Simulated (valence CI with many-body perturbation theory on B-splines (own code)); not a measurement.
Results of a calculation; reference values are marked as such.
# Energy levels of Bh25+

Method: relativistic CI+MBPT: four valence electrons over a frozen Dirac-Fock core [Xe] 4f14 5d10, a basis of 7 s, 7 p, 7 d, 7 f, 4 g, 2 h functions for each j, with the one-electron correlation potential Σ1, the two-electron term Σ2, the three-electron term Σ3, Breit, model QED; selected CI, second order for the rest, scaled by the run's own slope (own B-spline code, finite nucleus).

No measured levels were compared; by estimate terms of the open shell hold to a few per cent of their energy, and close levels can change places; configurations with another count of f electrons can be misplaced by thousands of cm⁻¹. The start configuration was taken from a lighter ion of the sequence.

Levels 181 to 193 of 193, with energies above the lowest level, (5f5/2^2 6s^2) J=4. "Leading %" is the weight of the configuration and term that name the level; weights of strongly mixed levels are sums over their largest components and can fall short. In the jj column 3d3/2^4 stands for four electrons in 3d with j = 3/2.

```
No.  Configuration  Term  J  E (cm⁻¹)  Leading %      g  Second component              Leading jj
181            5f4    3I  7    260490         63  1.093       26 % 5f4 3K    5f5/2 5f7/2^3 (96 %)
182            5f4    3G  5    270100         47  1.103       23 % 5f4 3H    5f5/2 5f7/2^3 (53 %)
183            5f4    3P  2    270870         44  1.193       21 % 5f4 3D    5f5/2 5f7/2^3 (43 %)
184            5f4    3H  4    271640         54  0.983       31 % 5f4 3F    5f5/2 5f7/2^3 (39 %)
185            5f4    3D  1    272330         64  0.853       25 % 5f4 3P    5f5/2 5f7/2^3 (86 %)
186            5f4    1F  3    272440         55  1.082       29 % 5f4 3D    5f5/2 5f7/2^3 (89 %)
187            5f4    3F  2    275420         37  1.060       27 % 5f4 3P          5f7/2^4 (54 %)
188            5f4    1H  5    280880         39  1.041       26 % 5f4 3G    5f5/2 5f7/2^3 (49 %)
189            5f4    3P  2    283440         34  1.101       30 % 5f4 3F  5f5/2^2 5f7/2^2 (45 %)
190            5f4    3P  0    286280         60              38 % 5f4 1S    5f5/2 5f7/2^3 (70 %)
191            5f4    1G  4    290360         55  1.016       20 % 5f4 3H          5f7/2^4 (37 %)
192            5f4    3F  3    297040         73  1.089       14 % 5f4 3D    5f5/2 5f7/2^3 (97 %)
193            5f4    1I  6    300170         73  1.020       16 % 5f4 3H    5f5/2 5f7/2^3 (76 %)
```

Where two levels of one J and parity lie close, their mixing, g and order are uncertain.

The run behind this needed 8.8 min of wall time on one thread of Intel Xeon at 2.3 GHz. The host was shared with other jobs.
